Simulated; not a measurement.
A set of 12 reactions (redistribution), with CCSD(T)/CBS values in kJ/mol:

| reaction | ΔE |
| --- | --- |
| `[F][Al]([Br])[Br]` + `CO[Si](O)(Cl)Br` → `C[O][Al]([F])[Br]` + `O[Si](Cl)(Br)Br` | 53.1 |
| `[F][SnH2][O]C(F)(F)F` + `O=C=[N][SnH3]` → `O=C=[N][SnH2][F]` + `FC(F)(F)[O][SnH3]` | -3.3 |
| `[CH3][W](=[S])(=[S])[Cl]` + `CB(N)Cl` → `[CH3][W]([NH2])(=[S])=[S]` + `CB(Cl)Cl` | 82.9 |
| `F[SiH](F)[CH2][GeH3]` + `BOCN` → `BOC[SiH](F)F` + `N[CH2][GeH3]` | 84.5 |
| `BCCBC` + `[OH][SbH][OH]` → `BCCBO` + `[CH3][SbH][OH]` | -94.6 |
| `O=CB(F)[SiH3]` + `FC1=C[CH]1[GeH3]` → `O=CB[SiH3]` + `FC1=C[C]1(F)[GeH3]` | 182.3 |
| `C=C[Si](C)(F)Cl` + `[OH][Al]([F])[SiH3]` → `C=C[Si](C)(O)F` + `[F][Al]([SiH3])[Cl]` | -27.4 |
| `O=[CH][GeH2][AlH2]` + `[OH][SnH3]` → `O=[CH][GeH3]` + `[OH][SnH2][AlH2]` | -8.7 |
| `CBNBN` + `[CH3][Al]([Cl])[Cl]` → `N[BH][Al]([Cl])[Cl]` + `CBNC` | 172.1 |
| `C#C[SiH2]B(C)F` + `[AlH2][SeH]` → `CB(F)[SiH2][AlH2]` + `C#C[SeH]` | 198.0 |
| `[CH3][GeH]([OH])[BH]O` + `NBS` → `[CH3][GeH]([NH2])[OH]` + `OBBS` | 92.8 |
| `[CH3][Sn]([SH])([Cl])[Cl]` + `[OH][Ga]([F])[Cl]` → `[CH3][Sn]([Cl])([Cl])[Cl]` + `[OH][Ga]([F])[SH]` | -8.6 |

Computed with an electronic-structure code on PBE0-D4/def2-TZVP structures; ΔE is electronic, products minus reactants. CBS: MP2 limit from def2 TZ/QZ plus the TZ coupled-cluster correction, frozen cores. This one scheme is used for every species. DFT in def2-TZVPP. B3LYP here is the variant with VWN-RPA as its local correlation; programs differ in this. def2 core potentials past Kr. For Br, Ga, Ge, Sb, Se, Sn, W outer-core shells are correlated without core-valence functions, which leaves a few kJ/mol of doubt a bond. Scalar relativity is left out up to krypton. Each species was taken in one conformer, which may not be the lowest.

Problem. Give the mean, mean absolute and largest difference (level minus CCSD(T)/CBS, kJ/mol) for: PBE-D4, B3LYP-D4, ωB97X-V, ωB97M-V, PBE, r2SCAN, B3LYP, HF/def2-TZVPP, MP2/def2-TZVPP, SCS-MP2/def2-TZVPP, CCSD(T)/def2-TZVPP, SCS-MP2/def2-QZVPP, MP2/CBS(def2), CCSD/CBS(def2). (Best estimate.)

Solution. The calculation gave: 
| level | mean | mean absolute | largest |
| --- | --- | --- | --- |
| PBE-D4 | -5.0 | 8.7 | -28.0 |
| B3LYP-D4 | -1.5 | 3.5 | -9.6 |
| ωB97X-V | -2.1 | 2.9 | -9.6 |
| ωB97M-V | 0.0 | 1.9 | -5.8 |
| PBE | -5.4 | 8.5 | -27.6 |
| r2SCAN | -0.9 | 4.7 | -23.1 |
| B3LYP | -2.0 | 3.5 | -9.0 |
| HF/def2-TZVPP | 2.0 | 7.5 | 16.9 |
| MP2/def2-TZVPP | 2.9 | 4.0 | 12.8 |
| SCS-MP2/def2-TZVPP | 1.5 | 2.7 | 9.5 |
| CCSD(T)/def2-TZVPP | -0.7 | 2.8 | -7.1 |
| SCS-MP2/def2-QZVPP | 2.0 | 2.8 | 10.7 |
| MP2/CBS(def2) | 3.6 | 4.5 | 14.5 |
| CCSD/CBS(def2) | 0.3 | 1.5 | 5.3 |

The largest T1 diagnostic in the set is 0.022, for `[CH3][W](=[S])(=[S])[Cl]` (customary mark 0.02).

CCSD(T)/CBS is a level of theory with its own doubt, and the functionals carry their triple-zeta basis error, so these figures describe this set and don't rank the functionals.

Wall times of runs on species here (4 to 15 atoms): PBE-D4/def2-TZVPP single point (48 runs), 0.8 to 6.5 s each on 2 to 4 threads, plus one NVIDIA H100 GPU for 3 of the runs; B3LYP-D4/def2-TZVPP single point (48 runs), 1 to 14 s each on 2 to 4 threads, plus one NVIDIA H100 GPU for 3 of the runs; wB97X-V/def2-TZVPP single point (48 runs), 2 to 15 s each on 2 to 4 threads, plus one NVIDIA H100 GPU for 3 of the runs; CCSD(T)/def2-QZVPP single point (3 runs), 12 s to 1.9 min each on 2 to 4 threads, plus one NVIDIA H100 GPU for 2 of the runs; PBE0-D4/def2-TZVP relaxation (48 runs), 5.5 s to 7.2 min each on 2 to 4 threads, plus one NVIDIA H100 GPU for 5 of the runs; PBE0-D4/def2-TZVP vibrational analysis (37 runs), 21 s to 3.7 min each on 2 to 4 threads. They ran on various AMD EPYC, Arm Neoverse and Intel Xeon processors (where recorded). Some hosts and some GPUs were shared, and the program was a development build.
